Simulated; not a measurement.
Mo4+, configuration [Kr] 4d1.5 5p0.5 (fractional occupations, a model configuration). Method: Dirac Kohn-Sham, PBE, spin-unpolarised, spherical densities, finite nucleus; open shells are shared between the two j in proportion to 2j + 1; Fermi nuclear charge, rms radius 4.4091 fm; computed with a radial shooting solver on a logarithmic mesh with Libxc functionals.

Normalised radial functions P(r) = r R(r) (large component), r in bohr:

```
   r/bohr * 5s1/2, o 5p1/2, + 5p3/2 (the largest magnitude, 0.706, reaches the edge; | marks zero, & curves that meet)
 0.001198                             &*
 0.001845                             &*
  0.00282                             &*
 0.004343                             & *
  0.00669                             &  *
  0.01022                             +o  *
  0.01575                             |&  *
  0.02426                             | & *
  0.03706                             | * &
  0.05709                           * |    +o
  0.08794                       *     |     &
   0.1344                        *    | o+
    0.207                        &    |   *
   0.3188                    &        |         *
   0.4872                            &|*
   0.7504              *              |            &
    1.156                       *     |        o+
    1.766              o +            |                    *
    2.721  &                          |                          *
    4.191               +o            |        *
    6.404                           & |*
    9.864                             &
```

5s1/2 (empty): eigenvalue -37.892 eV, 4 radial nodes at r = 0.0445, 0.178, 0.495, 1.28 bohr, <r> = 2.50 bohr, 90 % of the charge inside 3.55 bohr. 5p1/2: eigenvalue -31.167 eV, 3 radial nodes at r = 0.156, 0.497, 1.39 bohr, <r> = 2.80 bohr, 90 % of the charge inside 3.98 bohr. 5p3/2: eigenvalue -30.641 eV, 3 radial nodes at r = 0.161, 0.509, 1.42 bohr, <r> = 2.84 bohr, 90 % of the charge inside 4.04 bohr.

Cost: the calculation behind this took 0.16 s on one thread (processor not recorded).
